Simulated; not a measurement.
Starting geometry of a relaxation: OsF6 (intended: SMILES [F][Os]([F])([F])([F])([F])[F]), positions of Os1 and F4 exchanged.

```xyz
7

Os    -1.1442     0.8032    -1.1714
F      1.1042    -0.4419    -1.3779
F     -1.1039     0.4383     1.3829
F     -0.0015     0.0030    -0.0005
F     -0.8882    -1.5740    -0.2121
F      0.8953     1.5744     0.2096
F      1.1381    -0.8030     1.1694
```
Charge 0, spin multiplicity 3.

Level of theory: PBE-D3(BJ)/def2-TZVP with def2 ECPs, unrestricted as run.

After 26 energy evaluations the energy has fallen by 17.05 eV and it ends as a complex of F5Os + F (closest contact F4···F7 2.1 Å). Against the start: Newly counted as bonds: Os1–F2 (2.58 → 1.86 Å), Os1–F3 (2.58 → 1.84 Å), Os1–F5 (2.58 → 1.88 Å), Os1–F6 (2.58 → 1.88 Å). The end point (Cs): minimum of the loosely bound pieces.

Final geometry:
```xyz
7

Os    -0.1370     0.1473    -0.5319
F     -0.5709     0.6216    -2.2738
F     -1.2285     0.3607     0.9288
F      1.1929    -0.5908     0.5401
F     -0.8057    -1.5692    -0.9072
F      0.6307     1.8520    -0.3338
F      0.9183    -0.8214     2.5778
```

Another start of this set ends 3.59 eV lower at this level (the intended structure, SMILES [F][Os]([F])([F])([F])([F])[F]; D3d). <S²> is 2.71 against 2.00 for a pure state, so the energy is that of a mixture of spin states. Spin–orbit coupling is left out, which matters for heavy atoms. The multiplicity was held at 3; other spin states were not compared, and one may lie lower. Which piece holds the spin is not read from the run. Distances between the pieces and their soft modes are only loosely converged. Bonds are judged by distance (1.2 times the sum of covalent radii, 1.32 for bridging hydrogen, 1.5 where pieces are held stiffly; atoms across a flat four-ring of two O, N, S or halogen bridges, and doubly bridged s-block atoms, are not joined).
